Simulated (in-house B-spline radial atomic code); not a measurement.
# PBE hybrid excitations of Og

Method: PBE hybrid with 0.4 exact exchange. Computed with a B-spline radial code for spherical atoms: linear response of the closed shell [Rn] 5f14 6d10 7s2 7p6 with the functional's adiabatic kernel; scalar-relativistic (spin-free one-electron X2C), finite nucleus, no spin-orbit coupling, no double excitations, S, P, D and F terms only; shells from n = 5 respond. Only terms of natural parity with L up to 3 were computed.

Spin-orbit coupling is strong here, so these LS terms don't match observed levels.

Command:
```bash
python run_td.py task.json out
```
Settings (radii: box in bohr, nucleus in fm):
```
Z                        118
electrons                118
configuration            [Rn] 5f14 6d10 7s2 7p6
hamiltonian              x2c
method                   pbeh
box_radius               75
exact_exchange_fraction  0.4
rms_radius               6.13519
intervals                75
```

Run time, properties included: 14 s on 1 thread of Arm Neoverse N1, on a shared host.

The lowest states, in the order of their Tamm-Dancoff energies; the method's threshold (minus the highest occupied level) is 8.955 eV. Labels give the largest channel, * marks a mixed state, and oscillator strengths are full-response dipole values. Semilocal kernels can invert the small singlet-triplet splittings of Rydberg terms. Energies in eV:

```
     state  full response  Tamm-Dancoff  oscillator strength
7p → 8s 3P          6.212         6.252                    -
7p → 8s 1P          6.696         6.711                0.578
7p → 8p 3S          8.065         8.073                    -
7p → 8p 3D              ?             ?                    -
7p → 8p 1D              ?             ?                    -
7p → 8p 1S          8.365         8.380                    -
```

(1) Where does 7p → 8p 3D lie?

(2) Where does 7p → 8p 1D lie?

(3) How large is the singlet-triplet splitting of 7p → 8s (P terms) in Tamm-Dancoff?

(4) What polarisabilities and dispersion coefficient does the method give?

## Answers

(1) At 8.209 eV in full response, 8.213 eV in Tamm-Dancoff.

(2) At 8.247 eV in full response, 8.249 eV in Tamm-Dancoff.

(3) 0.459 eV, from the unrounded values.

(4) Dipole 44.18 bohr³, quadrupole 381.7 bohr⁵, C6 640.2 hartree·bohr⁶ for two such species. Recommended dipole value: 58 ± 6 bohr³ (Schwerdtfeger and Nagle, table of static dipole polarizabilities (2023 update)), which includes relativity and correlation.
